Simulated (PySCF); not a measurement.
ClMg, doublet, at a GFN2-xTB geometry of the parent state (such geometries of metal compounds can be far from the true shape) (a state made from the parent by changing its charge; the spin is typed, not shown lowest).

Input for PySCF:
```python
from pyscf import gto, scf, dft

mol = gto.M(
    atom='''
Mg   -0.000000   -0.000000   -1.210803
Cl    0.000000    0.000000    0.854684
''',
    basis='pcseg-1',
    charge=0,
    spin=1,
    verbose=4,
)

mf = dft.ROKS(mol)
mf.xc = 'r2scan'
mf.kernel()
mf.analyze()
```

Q: Give the number of basis functions at the level R2SCAN/pcseg-1 (PySCF).

A: 28

Q: What nuclear repulsion energy does R2SCAN/pcseg-1 give?

A: 52.2647 Eh

Q: What is the computed total energy (R2SCAN/pcseg-1)?

A: -660.2199 Eh

These values belong to the state on which the SCF converged, which isn't shown to be the lowest.
